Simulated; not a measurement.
Reactions of CH4ClGaSe (`C[Se][GaH][Cl]`).

Computed with an electronic-structure code on PBE0-D4/def2-TZVP structures; ΔE is electronic, products minus reactants. CCSD(T)/CBS is the MP2 limit (def2-TZVPP, def2-QZVPP) plus CCSD(T) − MP2 in def2-TZVPP, frozen cores. This one scheme is used for every species. DFT in def2-TZVPP. B3LYP here is the variant with VWN-RPA as its local correlation; programs differ in this. For Br, Ga, Se outer-core shells are correlated without core-valence functions, which leaves a few kJ/mol of doubt a bond. Scalar relativity is left out up to krypton. One conformer a species, not always the lowest.

| reaction | CCSD(T)/CBS(def2) (kJ/mol) |
| --- | --- |
| `C[Se][GaH][Cl]` + `[SiH3]S` → `C[Se][SiH2]S` + `[Cl][GaH2]` | 42 |
| `C[Se][GaH][Cl]` + `C#N` → `C[Se]C#N` + `[Cl][GaH2]` | ? |
| `C[Se][GaH][Cl]` + `ClBCl` → `C[Se]B(Cl)Cl` + `[Cl][GaH2]` | 42 |
| `C[Se][GaH][Cl]` + HBr → `[Cl][GaH][Br]` + `C[SeH]` | -16 |
| `C[Se][GaH][Cl]` + H₂ → `[Cl][GaH2]` + `C[SeH]` | 97 |
| `C[Se][GaH][Cl]` + ethane → `C[CH2][GaH][Cl]` + `C[SeH]` | ? |

Fill in the missing values. (An estimate is asked.)

The program gave: `C[Se][GaH][Cl]` + `C#N` → `C[Se]C#N` + `[Cl][GaH2]`: +139.5 kJ/mol; `C[Se][GaH][Cl]` + ethane → `C[CH2][GaH][Cl]` + `C[SeH]`: +124.0 kJ/mol.

Largest T1 diagnostic: 0.014, for `C#N`.

Wall-clock times of runs on species here: PBE0-D4/def2-TZVP vibrational analysis (13 runs), 0.15 s to 2.1 min each. They ran on 2 to 4 threads of AMD EPYC 7R13 or Arm Neoverse V2 (where recorded), plus one NVIDIA H100 GPU for one of the runs. Some shared hosts and GPUs; development build.
